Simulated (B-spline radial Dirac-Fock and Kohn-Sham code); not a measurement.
# Lr³⁸⁺: scattering cross sections and density moments

System: lawrencium as Lr³⁸⁺, configuration 1s2 2s2 2p6 3s2 3p6 3d10 4s2 4p6 4d10 4f14 5s2 5p3.

Level of theory: Dirac-Fock orbitals of the configuration average with a finite nucleus; a B-spline atomic structure program.

```
Sum of ⟨r⟩                          : 14.34 bohr
Sum of ⟨r²⟩                         : 4.858 bohr²
Sum of ⟨1/r⟩                        : 928.16 per bohr
Langevin diamagnetic susceptibility : -3.85 × 10⁻⁶ cm³/mol
Lamb shielding (α²/3)Σ⟨1/r⟩         : 16480 ppm
```

Coherent scattering is the Thomson cross section weighted by f₀², without anomalous dispersion; incoherent scattering is Klein-Nishina weighted by S. The Lamb formula is the non-relativistic shielding expression. Electron correlation is left out. A dash stands where the photon energy is too low for the impulse approximation behind that column.

```
hν (keV)  coherent (b)  incoherent (b)  incoherent per electron (b)
       1          2801               –                            –
       2          2771               –                            –
  8.0478          2281           3.193                       0.0491
      20          1189           9.915                        0.153
      30         734.1           13.92                        0.214
      50         369.4           19.07                        0.293
     200         38.93           22.69                        0.349
     500         7.453           17.83                        0.274
```

Incoherent scattering overtakes coherent scattering between 200 and 500 keV.

Values without a named source are computed, but for edge energies of neutral atoms, which are taken from tables.
